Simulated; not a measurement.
C3H7, charge +1, singlet, at a GFN2-xTB geometry (a state made from the parent by changing its charge), with bond 5-1 at 1.4 times its length; the program with CASSCF(4,4)/STO-3G.

Here is a job for the program.
Input:
```yaml
crystal:
  periodic: [false, false, false]
  atoms:
    - {symbol: C, position_ang: [1.24636271, 0.22251945, 0.19442367]}
    - {symbol: C, position_ang: [0.03340168, -0.28045791, -0.35532319]}
    - {symbol: C, position_ang: [-1.27549944, 0.02212765, 0.11552939]}
    - {symbol: H, position_ang: [1.91260966, -0.61608906, 0.44933945]}
    - {symbol: H, position_ang: [1.06800669, 1.15715776, 1.38316233]}
    - {symbol: H, position_ang: [1.84059376, 0.70267684, -0.59833710]}
    - {symbol: H, position_ang: [0.11352203, -0.95319010, -1.20763417]}
    - {symbol: H, position_ang: [-1.81562336, -0.91234131, 0.33270489]}
    - {symbol: H, position_ang: [-1.88763926, 0.40642459, -0.71497165]}
    - {symbol: H, position_ang: [-1.30801812, 0.69726566, 0.96759662]}
basis:
  gaussian:
    orbitals: STO-3G
hamiltonian:
  xc: hf
total_charge: 1
magnetization: {spin_polarized: false}
correlation: {active_space: {window: {electrons: 4, orbitals: 4}}}
```

**Question.** Write the output that the program gives for this input, abridged.

**Answer.** 
```
Functional definition: HF
305 factors; integrals over basis functions are off by at most 3.6e-5 eV
mean field evaluation 1: about -3153.6671 eV, gradient 1.4e1 eV
mean field evaluation 2: about -3153.7745 eV, gradient 1.4e1 eV
mean field evaluation 4: about -3154.5240 eV, gradient 1.3e0 eV
mean field evaluation 8: about -3154.5320 eV, gradient 2.5e-5 eV
mean field -3154.53198200 eV, -115.9269121199 hartree, gradient 1.3e-6 eV, S^2 0.000000; 0 other end points of the search recorded, 0 dependent functions left out
reference -3154.53198200 eV, -115.9269121199 hartree; 12, 12 occupied and 10, 10 virtual orbitals, 305 factors
state -3156.05159644 eV, -115.9827569204 hartree
Total energy: -3156.05159644 eV, -115.9827569204 hartree
```
